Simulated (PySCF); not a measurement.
PySCF input for GeFCl3, SMILES [F][Ge]([Cl])([Cl])[Cl], PBE/def2-TZVP. Geometry optimised at B3LYP-D3(BJ)/def2-SVP.

```python
import numpy as np
from pyscf import gto, scf, dft, lo
from pyscf.data import radii
from pyscf.prop.polarizability import rks as pol

mol = gto.M(
    atom='''
    F     0.00000000   -0.00000000    1.91816172
    Ge    0.00000000   -0.00000000    0.19287149
    Cl    1.75851027    1.01527638   -0.45951653
    Cl   -1.75851027    1.01527638   -0.45951653
    Cl   -0.00000001   -2.03055275   -0.45951653
    ''',
    basis='def2-TZVP',
    charge=0,
    spin=0,
    symmetry=True,
    max_memory=1600,
    verbose=4,
)
mf = dft.RKS(mol, xc='pbe').density_fit(auxbasis='def2-universal-jkfit')
mf.grids.level = 3
mf.conv_tol = 1e-10
mf.max_cycle = 100
mf.kernel()
mf.analyze()

# [left out here: the lines that compute and print the populations, bond orders and multipoles]
```

It prints:

```
[...]
MO #105 (A" #40), energy= 1.63357821590974 occ= 0
MO #106 (A' #66), energy= 1.66538602013757 occ= 0
MO #107 (A" #41), energy= 1.66538995499163 occ= 0
MO #108 (A' #67), energy= 1.68488676305247 occ= 0
MO #109 (A" #42), energy= 1.6954442372943 occ= 0
MO #110 (A" #43), energy= 1.73127488968587 occ= 0
MO #111 (A' #68), energy= 1.73127627649856 occ= 0
MO #112 (A" #44), energy= 1.74285981842641 occ= 0
MO #113 (A' #69), energy= 1.74286396219473 occ= 0
MO #114 (A' #70), energy= 1.78655477130735 occ= 0
MO #115 (A" #45), energy= 1.80882793518937 occ= 0
MO #116 (A' #71), energy= 1.80882976733227 occ= 0
MO #117 (A' #72), energy= 1.82331059355873 occ= 0
MO #118 (A" #46), energy= 1.91217309396049 occ= 0
MO #119 (A' #73), energy= 1.91217369099335 occ= 0
MO #120 (A" #47), energy= 1.94656497624561 occ= 0
MO #121 (A" #48), energy= 1.96800443448952 occ= 0
MO #122 (A' #74), energy= 1.96800735418586 occ= 0
MO #123 (A' #75), energy= 1.9703847505074 occ= 0
MO #124 (A" #49), energy= 1.97038721527056 occ= 0
MO #125 (A" #50), energy= 1.97085422993243 occ= 0
MO #126 (A' #76), energy= 1.97636993428156 occ= 0
MO #127 (A" #51), energy= 1.97637001075702 occ= 0
MO #128 (A' #77), energy= 1.9784376898367 occ= 0
MO #129 (A" #52), energy= 2.03651714363417 occ= 0
MO #130 (A' #78), energy= 2.03651723801577 occ= 0
MO #131 (A' #79), energy= 2.04040110748981 occ= 0
MO #132 (A" #53), energy= 2.08041644531557 occ= 0
MO #133 (A' #80), energy= 2.08042223607675 occ= 0
MO #134 (A' #81), energy= 2.08968766964632 occ= 0
MO #135 (A" #54), energy= 2.10048820168848 occ= 0
MO #136 (A' #82), energy= 2.10048870321001 occ= 0
MO #137 (A' #83), energy= 2.13059688828182 occ= 0
MO #138 (A' #84), energy= 2.14593829516949 occ= 0
MO #139 (A" #55), energy= 2.14593989058853 occ= 0
MO #140 (A' #85), energy= 2.1541951718144 occ= 0
MO #141 (A" #56), energy= 2.15502091058244 occ= 0
MO #142 (A" #57), energy= 2.22063460860089 occ= 0
MO #143 (A' #86), energy= 2.22063666531211 occ= 0
MO #144 (A" #58), energy= 2.27853176388864 occ= 0
MO #145 (A' #87), energy= 2.2785347701171 occ= 0
MO #146 (A' #88), energy= 2.3315767181259 occ= 0
MO #147 (A' #89), energy= 2.39189943363903 occ= 0
MO #148 (A" #59), energy= 2.39190155776461 occ= 0
MO #149 (A" #60), energy= 2.42777742595366 occ= 0
MO #150 (A' #90), energy= 2.55960488811736 occ= 0
MO #151 (A" #61), energy= 2.65834435190494 occ= 0
MO #152 (A' #91), energy= 2.65834445073536 occ= 0
MO #153 (A" #62), energy= 2.70721373475966 occ= 0
MO #154 (A' #92), energy= 2.70721596241329 occ= 0
MO #155 (A" #63), energy= 2.79056173592603 occ= 0
MO #156 (A' #93), energy= 2.79056213663743 occ= 0
MO #157 (A' #94), energy= 2.79535374209009 occ= 0
MO #158 (A' #95), energy= 3.23207219809415 occ= 0
MO #159 (A" #64), energy= 3.23207553701843 occ= 0
MO #160 (A' #96), energy= 3.35287772520449 occ= 0
MO #161 (A' #97), energy= 3.91451357577716 occ= 0
MO #162 (A" #65), energy= 4.57566557708746 occ= 0
MO #163 (A' #98), energy= 4.5756689326133 occ= 0
MO #164 (A' #99), energy= 4.70780814901303 occ= 0
MO #165 (A' #100), energy= 5.53581859211752 occ= 0
MO #166 (A" #66), energy= 6.71554677395122 occ= 0
MO #167 (A' #101), energy= 6.71618548430621 occ= 0
MO #168 (A" #67), energy= 6.71982340499771 occ= 0
MO #169 (A' #102), energy= 6.71982835634526 occ= 0
MO #170 (A" #68), energy= 6.75717308241735 occ= 0
MO #171 (A' #103), energy= 6.75717545412641 occ= 0
MO #172 (A' #104), energy= 6.79725093320236 occ= 0
MO #173 (A" #69), energy= 8.12431285080936 occ= 0
MO #174 (A' #105), energy= 8.124408102114 occ= 0
MO #175 (A' #106), energy= 8.3577714166879 occ= 0
MO #176 (A" #70), energy= 8.35777186308411 occ= 0
MO #177 (A' #107), energy= 8.67925241056461 occ= 0
MO #178 (A" #71), energy= 10.4869583268624 occ= 0
MO #179 (A' #108), energy= 10.4869604214064 occ= 0
MO #180 (A' #109), energy= 10.503173392721 occ= 0
MO #181 (A' #110), energy= 10.5033340922554 occ= 0
MO #182 (A" #72), energy= 10.503340974018 occ= 0
MO #183 (A" #73), energy= 10.5093855058381 occ= 0
MO #184 (A' #111), energy= 10.7528986241199 occ= 0
MO #185 (A' #112), energy= 10.8010347609754 occ= 0
MO #186 (A" #74), energy= 10.8010360564678 occ= 0
MO #187 (A" #75), energy= 24.7966436367017 occ= 0
MO #188 (A' #113), energy= 24.7966442611834 occ= 0
MO #189 (A' #114), energy= 24.858629814657 occ= 0
MO #190 (A' #115), energy= 56.4669417725343 occ= 0
 ** Mulliken pop on meta-lowdin orthogonal AOs  **
 ** Mulliken pop  **
pop of  0 F 1s            1.99995
pop of  0 F 2s            1.87860
pop of  0 F 3s            0.00281
pop of  0 F 4s            0.00047
pop of  0 F 5s            0.00004
pop of  0 F 2px           1.92737
pop of  0 F 2py           1.92737
pop of  0 F 2pz           1.69748
pop of  0 F 3px           0.00183
pop of  0 F 3py           0.00183
pop of  0 F 3pz           0.00047
pop of  0 F 4px           0.00012
pop of  0 F 4py           0.00012
pop of  0 F 4pz           0.00057
pop of  0 F 3dxy          0.00002
pop of  0 F 3dyz          0.00141
pop of  0 F 3dz^2         0.00325
pop of  0 F 3dxz          0.00141
pop of  0 F 3dx2-y2       0.00002
pop of  0 F 4dxy          0.00001
pop of  0 F 4dyz          0.00020
pop of  0 F 4dz^2         0.00060
pop of  0 F 4dxz          0.00020
pop of  0 F 4dx2-y2       0.00001
pop of  0 F 4f-3          0.00000
pop of  0 F 4f-2          0.00000
pop of  0 F 4f-1          0.00004
pop of  0 F 4f+0          0.00011
pop of  0 F 4f+1          0.00004
pop of  0 F 4f+2          0.00000
pop of  0 F 4f+3          0.00000
pop of  1 Ge 1s           1.99998
pop of  1 Ge 2s           1.99964
pop of  1 Ge 3s           1.99889
pop of  1 Ge 4s           1.02058
pop of  1 Ge 5s           0.01371
pop of  1 Ge 6s           0.00112
pop of  1 Ge 2px          1.99995
pop of  1 Ge 2py          1.99995
pop of  1 Ge 2pz          1.99995
pop of  1 Ge 3px          1.99977
pop of  1 Ge 3py          1.99977
pop of  1 Ge 3pz          1.99977
pop of  1 Ge 4px          0.61969
pop of  1 Ge 4py          0.61968
pop of  1 Ge 4pz          0.51796
pop of  1 Ge 5px          0.01790
pop of  1 Ge 5py          0.01790
pop of  1 Ge 5pz          0.01579
pop of  1 Ge 6px          0.00043
pop of  1 Ge 6py          0.00043
pop of  1 Ge 6pz          0.00025
pop of  1 Ge 3dxy         1.99911
pop of  1 Ge 3dyz         1.99936
pop of  1 Ge 3dz^2        1.99898
pop of  1 Ge 3dxz         1.99935
pop of  1 Ge 3dx2-y2      1.99911
pop of  1 Ge 4dxy         0.00635
pop of  1 Ge 4dyz         0.00780
pop of  1 Ge 4dz^2        0.00633
pop of  1 Ge 4dxz         0.00780
pop of  1 Ge 4dx2-y2      0.00635
pop of  1 Ge 5dxy         0.00235
pop of  1 Ge 5dyz         0.00353
pop of  1 Ge 5dz^2        0.00188
pop of  1 Ge 5dxz         0.00353
pop of  1 Ge 5dx2-y2      0.00235
pop of  1 Ge 6dxy         0.00105
pop of  1 Ge 6dyz         0.00055
pop of  1 Ge 6dz^2        0.00080
pop of  1 Ge 6dxz         0.00055
pop of  1 Ge 6dx2-y2      0.00105
pop of  1 Ge 4f-3         0.00180
pop of  1 Ge 4f-2         0.00059
pop of  1 Ge 4f-1         0.00212
pop of  1 Ge 4f+0         0.00156
pop of  1 Ge 4f+1         0.00212
pop of  1 Ge 4f+2         0.00059
pop of  1 Ge 4f+3         0.00182
pop of  2 Cl 1s           1.99999
pop of  2 Cl 2s           1.99963
pop of  2 Cl 3s           1.88033
pop of  2 Cl 4s           0.00184
pop of  2 Cl 5s           0.00021
pop of  2 Cl 2px          1.99987
pop of  2 Cl 2py          1.99989
pop of  2 Cl 2pz          1.99989
pop of  2 Cl 3px          1.61106
pop of  2 Cl 3py          1.81912
pop of  2 Cl 3pz          1.87886
pop of  2 Cl 4px          0.00230
pop of  2 Cl 4py          0.00167
pop of  2 Cl 4pz          0.00116
pop of  2 Cl 5px          0.00030
pop of  2 Cl 5py          0.00019
pop of  2 Cl 5pz          0.00017
pop of  2 Cl 6px          0.00010
pop of  2 Cl 6py          0.00011
pop of  2 Cl 6pz          0.00009
pop of  2 Cl 3dxy         0.00584
pop of  2 Cl 3dyz         0.00157
pop of  2 Cl 3dz^2        0.00233
pop of  2 Cl 3dxz         0.00392
pop of  2 Cl 3dx2-y2      0.00417
pop of  2 Cl 4dxy         0.00031
pop of  2 Cl 4dyz         0.00011
pop of  2 Cl 4dz^2        0.00019
pop of  2 Cl 4dxz         0.00025
pop of  2 Cl 4dx2-y2      0.00032
pop of  2 Cl 4f-3         0.00038
pop of  2 Cl 4f-2         0.00026
pop of  2 Cl 4f-1         0.00007
pop of  2 Cl 4f+0         0.00016
pop of  2 Cl 4f+1         0.00020
pop of  2 Cl 4f+2         0.00014
pop of  2 Cl 4f+3         0.00026
pop of  3 Cl 1s           1.99999
pop of  3 Cl 2s           1.99963
pop of  3 Cl 3s           1.88033
pop of  3 Cl 4s           0.00184
pop of  3 Cl 5s           0.00021
pop of  3 Cl 2px          1.99987
pop of  3 Cl 2py          1.99989
pop of  3 Cl 2pz          1.99989
pop of  3 Cl 3px          1.61106
pop of  3 Cl 3py          1.81912
pop of  3 Cl 3pz          1.87886
pop of  3 Cl 4px          0.00230
pop of  3 Cl 4py          0.00167
pop of  3 Cl 4pz          0.00116
pop of  3 Cl 5px          0.00030
pop of  3 Cl 5py          0.00019
pop of  3 Cl 5pz          0.00017
pop of  3 Cl 6px          0.00010
pop of  3 Cl 6py          0.00011
pop of  3 Cl 6pz          0.00009
pop of  3 Cl 3dxy         0.00584
pop of  3 Cl 3dyz         0.00157
pop of  3 Cl 3dz^2        0.00233
pop of  3 Cl 3dxz         0.00392
pop of  3 Cl 3dx2-y2      0.00417
pop of  3 Cl 4dxy         0.00031
pop of  3 Cl 4dyz         0.00011
pop of  3 Cl 4dz^2        0.00019
pop of  3 Cl 4dxz         0.00025
pop of  3 Cl 4dx2-y2      0.00032
pop of  3 Cl 4f-3         0.00038
pop of  3 Cl 4f-2         0.00026
pop of  3 Cl 4f-1         0.00007
pop of  3 Cl 4f+0         0.00016
pop of  3 Cl 4f+1         0.00020
pop of  3 Cl 4f+2         0.00014
pop of  3 Cl 4f+3         0.00026
pop of  4 Cl 1s           1.99999
pop of  4 Cl 2s           1.99963
pop of  4 Cl 3s           1.88033
pop of  4 Cl 4s           0.00184
pop of  4 Cl 5s           0.00021
pop of  4 Cl 2px          1.99990
pop of  4 Cl 2py          1.99987
pop of  4 Cl 2pz          1.99989
pop of  4 Cl 3px          1.92315
pop of  4 Cl 3py          1.50703
pop of  4 Cl 3pz          1.87887
pop of  4 Cl 4px          0.00135
pop of  4 Cl 4py          0.00262
pop of  4 Cl 4pz          0.00116
pop of  4 Cl 5px          0.00013
pop of  4 Cl 5py          0.00035
pop of  4 Cl 5pz          0.00017
pop of  4 Cl 6px          0.00011
pop of  4 Cl 6py          0.00010
pop of  4 Cl 6pz          0.00009
pop of  4 Cl 3dxy         0.00333
pop of  4 Cl 3dyz         0.00510
pop of  4 Cl 3dz^2        0.00233
pop of  4 Cl 3dxz         0.00039
pop of  4 Cl 3dx2-y2      0.00668
pop of  4 Cl 4dxy         0.00033
pop of  4 Cl 4dyz         0.00032
pop of  4 Cl 4dz^2        0.00019
pop of  4 Cl 4dxz         0.00004
pop of  4 Cl 4dx2-y2      0.00030
pop of  4 Cl 4f-3         0.00038
pop of  4 Cl 4f-2         0.00007
pop of  4 Cl 4f-1         0.00026
pop of  4 Cl 4f+0         0.00016
pop of  4 Cl 4f+1         0.00001
pop of  4 Cl 4f+2         0.00032
pop of  4 Cl 4f+3         0.00026
 [note: PySCF takes these on meta-Lowdin orbitals]
 ** Mulliken atomic charges  **
charge of    0F =     -0.44632
charge of    1Ge =      1.09809
charge of    2Cl =     -0.21725
charge of    3Cl =     -0.21725
charge of    4Cl =     -0.21726
Dipole moment(X, Y, Z, Debye):  0.00000, -0.00000, -0.83318
Mulliken charges [-0.2905  0.9041 -0.2045 -0.2045 -0.2045] spin [0. 0. 0. 0. 0.]
lowdin charges [-0.0878 -0.4605  0.1828  0.1828  0.1828] spin [0. 0. 0. 0. 0.]
meta_lowdin charges [-0.4463  1.0981 -0.2173 -0.2173 -0.2173] spin [0. 0. 0. 0. 0.]
IAO charges [-0.4676  1.1542 -0.2289 -0.2289 -0.2289] spin [0. 0. 0. 0. 0.]
bond order F1-Ge2: Mayer 1.038, Wiberg (Lowdin) 1.541
bond order Ge2-Cl3: Mayer 1.098, Wiberg (Lowdin) 1.747
bond order Ge2-Cl4: Mayer 1.098, Wiberg (Lowdin) 1.747
bond order Ge2-Cl5: Mayer 1.098, Wiberg (Lowdin) 1.747
dipole / D [ 0.     -0.     -0.8332] traceless quadrupole (Buckingham) / D A [[ 1.6194 -0.     -0.    ]
 [-0.      1.6193 -0.    ]
 [-0.     -0.     -3.2387]]
ESP charges [-0.0973  0.0685  0.009   0.009   0.0108]
Isotropic polarizability 63.959294285
Polarizability anisotropy 19.977369818
```

The calculation finished and met its thresholds.
